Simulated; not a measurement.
System: C2Si in its linear Si-C-C form (the molecule's ground-state structure is a three-membered ring), charge 0, multiplicity 1. 
Geometry from a B3LYP-D3(BJ)/def2-TZVP optimisation:
```xyz
3

Si     0.0000     0.0000    -1.0755
C      0.0000     0.0000     0.6164
C      0.0000     0.0000     1.8931
```

Basis-set convergence of Hartree-Fock and CCSD(T) correlation energies (hartree) with the program. Cores are frozen in MP2, double hybrids, RPA and coupled cluster. Open shells: UHF or UKS. Spin-orbit coupling is left out. Non-relativistic.

In all three bases the restricted Hartree-Fock reference is not the lowest determinant (it is unstable towards a spin-broken UHF solution); the energies below are those of the restricted reference. 

```tsv
basis	functions	E(HF)	E(corr, CCSD(T))
aug-cc-pV(D+d)Z	78	-364.51281	-0.35761
aug-cc-pV(T+d)Z	147	-364.53615	-0.41335
aug-cc-pV(Q+d)Z	249	-364.54225	-0.43040
```

Problem. Extrapolate the correlation energy of the two largest sets (X = 3 and 4) as X^-3.

Solution. E(corr) = (64·(-0.43040) - 27·(-0.41335))/37 = -0.4428 Eh, an estimate of the basis-set limit. The largest set recovers 97.2 % of it.
